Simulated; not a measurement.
Reactions of F2H2OSn (`[OH][SnH]([F])[F]`).

Gas-phase electronic energies from the program, PBE0-D4/def2-TZVP geometries. CCSD(T)/CBS adds triple-zeta CCSD(T) − MP2 to the extrapolated MP2 energy (def2 sets, frozen cores). DFT in def2-TZVPP. def2 core potentials past Kr. For Ga, I, Sn outer-core shells are correlated without core-valence functions, which leaves a few kJ/mol of doubt a bond. Scalar relativity is left out up to krypton. One conformer a species, not always the lowest.

```json
{"reaction": "`[OH][SnH]([F])[F]` + `CC[Si]OC` → `C[O][Sn]([OH])([F])[F]` + `CC[SiH]`", "CCSD(T)/CBS(def2) (eV)": "1.36"}
{"reaction": "`[OH][SnH]([F])[F]` + `[CH3][Ga]([CH3])[C]#N` → `N#[C][SnH]([F])[F]` + `[CH3][Ga]([CH3])[OH]`", "CCSD(T)/CBS(def2) (eV)": "0.13"}
{"reaction": "`[OH][SnH]([F])[F]` + `C[SiH](I)CF` → `[F][SnH]([F])[I]` + `C[SiH](O)CF`", "CCSD(T)/CBS(def2) (eV)": "-0.81"}
{"reaction": "`[OH][SnH]([F])[F]` + `C=C(O)NC` → `[OH][Sn]([OH])([F])[F]` + `C=CNC`", "CCSD(T)/CBS(def2) (eV)": "-0.57"}
{"reaction": "`[OH][SnH]([F])[F]` + `FC[SiH2]F` → `[OH][Sn]([F])([F])[F]` + `FC[SiH3]`", "CCSD(T)/CBS(def2) (eV)": "?"}
{"reaction": "`[OH][SnH]([F])[F]` + `C[N](C)[Ga]([NH2])[NH2]` → `C[N](C)[SnH]([OH])[F]` + `[NH2][Ga]([NH2])[F]`", "CCSD(T)/CBS(def2) (eV)": "-0.06"}
{"reaction": "`[OH][SnH]([F])[F]` + `B[SiH](C)Cl` → `[BH2][SnH]([OH])[F]` + `C[SiH](F)Cl`", "CCSD(T)/CBS(def2) (eV)": "?"}
{"reaction": "`[OH][SnH]([F])[F]` + `O[SiH2]CCl` → `[OH][SnH2][F]` + `O[SiH2]C(F)Cl`", "CCSD(T)/CBS(def2) (eV)": "1.66"}
{"reaction": "`[OH][SnH]([F])[F]` + `FC(F)(F)[O][SnH3]` → `[F][SnH]([F])[O]C(F)(F)F` + `[OH][SnH3]`", "CCSD(T)/CBS(def2) (eV)": "0.31"}
{"reaction": "`[OH][SnH]([F])[F]` + `COC(N)(F)F` → `[F][SnH]([F])[F]` + `COC(N)(O)F`", "CCSD(T)/CBS(def2) (eV)": "?"}
```

(1) Fill in the missing values. (Estimate.)

Largest T1 diagnostic: 0.015, for `[OH][Sn]([F])([F])[F]`.

## Answers

(1) The program gave: `[OH][SnH]([F])[F]` + `FC[SiH2]F` → `[OH][Sn]([F])([F])[F]` + `FC[SiH3]`: +1.04 eV; `[OH][SnH]([F])[F]` + `B[SiH](C)Cl` → `[BH2][SnH]([OH])[F]` + `C[SiH](F)Cl`: -1.11 eV; `[OH][SnH]([F])[F]` + `COC(N)(F)F` → `[F][SnH]([F])[F]` + `COC(N)(O)F`: -0.27 eV.

Wall times of runs on species here (5 to 16 atoms): PBE0-D4/def2-TZVPP single point (31 runs), 0.8 to 24 s each on 2 to 4 threads, plus one NVIDIA H100 GPU for 3 of the runs; PBE0-D4/def2-TZVP vibrational analysis (25 runs), 21 s to 4.1 min each on 2 to 4 threads, plus one NVIDIA H100 GPU for 3 of the runs. They ran on various AMD EPYC, Arm Neoverse and Intel Xeon processors (where recorded). Some hosts and some GPUs were shared, so the times are rough. The program was a development build.
